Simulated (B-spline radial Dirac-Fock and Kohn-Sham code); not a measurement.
# X-ray lines that fill the M3 vacancy in Db⁴⁺

System: dubnium as Db⁴⁺, configuration [Rn] 5f14 6d1 (predicted ground configuration).

The run's input, task.json:

```json
{"items": [{
  "Z": 105,
  "q": 4,
  "cfg": [[1, 0, 2], [2, 0, 2], [2, 1, 6], [3, 0, 2], [3, 1, 6], [3, 2, 10], [4, 0, 2], [4, 1, 6], [4, 2, 10], [4, 3, 14], [5, 0, 2], [5, 1, 6], [5, 2, 10], [5, 3, 14], [6, 0, 2], [6, 1, 6], [6, 2, 1]],
  "A": 268,
  "rrms": 5.9599,
  "do": ["binding", "quiet", "decay"],
  "holes": ["K", "L1", "L2", "L3", "M1", "M2", "M3", "M4", "M5", "N1", "N2", "N3", "N4", "N5", "N6", "N7"]
}]}
```

Launch: `python xray_run.py task.json out`

Calculated with a radial atomic solver, using independent-particle radiative and Coulomb Auger rates from relativistic LDA hole-state orbitals, with Dirac-Fock energies.

```csv
line,multipole,energy (eV),rate (s⁻¹),share (%)
M3-M4,E1,713.3,3.21e+11,0.0684
M3-M5,E1,1040.2,9.78e+12,2.08
M3-N1,E1,3838.3,7.75e+13,16.5
M3-N2,E2,4059.4,3.03e+11,0.0645
M3-N3,E2,4560.7,2.66e+11,0.0566
M3-N4,E1,4904.0,3.38e+13,7.19
Mγ,E1,4990.2,2.43e+14,51.8
M3-N6,E2,5443.2,8.13e+11,0.173
M3-N7,E2,5467.1,4.86e+12,1.03
M3-O1,E1,5620.6,2.11e+13,4.50
M3-O2,E2,5716.1,7.60e+10,0.0162
M3-O3,E2,5849.0,8.30e+10,0.0177
M3-O4,E1,5989.4,8.52e+12,1.81
M3-O5,E1,6009.1,6.32e+13,13.4
M3-P1,E1,6107.1,4.54e+12,0.965
M3-O6,E2,6170.3,8.52e+10,0.0181
M3-O7,E2,6173.6,5.18e+11,0.110
M3-P4,E1,6198.5,9.86e+10,0.0210
M3-P5,E1,6199.9,7.29e+11,0.155
```

The listed lines hold 100.0 % of the radiative rate. The radiative width is 0.309 eV in the length form and 0.309 eV in the velocity form; the two differ because the transition energies are not eigenvalue differences of the potential that gave the orbitals.
